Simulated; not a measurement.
Reactions of CH₆SSi₂, SMILES `C[SiH]1[SiH2]S1`.

Program: an electronic-structure code. Geometries: PBE0-D4/def2-TZVP. ΔE: electronic, gas phase. CCSD(T)/CBS is the MP2 limit (def2-TZVPP, def2-QZVPP) plus CCSD(T) − MP2 in def2-TZVPP, frozen cores. This one scheme is used for every species, atoms too. Functionals use def2-TZVPP. No spin–orbit coupling; open shells (•) take unrestricted orbitals. Spin–orbit coupling would lower the free atoms: a little for C, S, Si. For Ge outer-core shells are correlated without core-valence functions, so the limit isn't a true one: a few kJ/mol of doubt a bond, and 10 to 20 or more in all where bonds break to atoms. Scalar relativity is left out up to krypton. One conformer a species, not always the lowest.

| reaction | CCSD(T)/CBS(def2) (kJ/mol) |
| --- | --- |
| `C[SiH]1[SiH2]S1` → `S[SiH]1C[SiH2]1` | 132 |
| `C[SiH]1[SiH2]S1` → `C1[SiH2][SiH2]S1` | ? |
| `C[SiH]1[SiH2]S1` + `CNC(C)=O` → `CC(=O)N(C)C` + `[SiH2]1[SiH2]S1` | ? |
| `C[SiH]1[SiH2]S1` → `[SiH3][SiH]1CS1` | ? |
| `C[SiH]1[SiH2]S1` + H₂O → `O[SiH]1[SiH2]S1` + CH₄ | -92 |
| `C[SiH]1[SiH2]S1` + `[NH2][Al]([Cl])[Cl]` → `[SiH2]1[SiH2]S1` + `C[NH][Al]([Cl])[Cl]` | 90 |
| `C[SiH]1[SiH2]S1` + SiH₄ → `[SiH3][SiH]1[SiH2]S1` + CH₄ | -14 |
| `C[SiH]1[SiH2]S1` + `[NH2][GeH2][CH]=O` → `C[Si@@H]1S[Si@@H]1N` + `O=[CH][GeH3]` | -51 |
| `C[SiH]1[SiH2]S1` + HCl → `Cl[SiH]1[SiH2]S1` + CH₄ | -95 |
| `C[SiH]1[SiH2]S1` → C• + 6 H• + S• + 2 Si• | 3344 |

Problem. Fill in the missing values. (Best estimate.)

Solution. Computed: `C[SiH]1[SiH2]S1` → `C1[SiH2][SiH2]S1`: +83.1 kJ/mol; `C[SiH]1[SiH2]S1` + `CNC(C)=O` → `CC(=O)N(C)C` + `[SiH2]1[SiH2]S1`: +75.7 kJ/mol; `C[SiH]1[SiH2]S1` → `[SiH3][SiH]1CS1`: +120.1 kJ/mol.

Largest T1 diagnostic: 0.014, for `O=[CH][GeH3]`.

Wall times of runs on species here (2 to 15 atoms): PBE0-D4/def2-TZVPP single point (19 runs), 0.2 to 11 s each on 2 to 4 threads, plus one NVIDIA H100 GPU for one of the runs; PBE0-D4/def2-TZVP vibrational analysis (16 runs), 0.8 s to 5.4 min each on 2 to 4 threads, plus one NVIDIA H100 GPU for one of the runs. They ran on various AMD EPYC, Arm Neoverse and Intel Xeon processors (where recorded). Some hosts and some GPUs were shared, and the program was a development build.
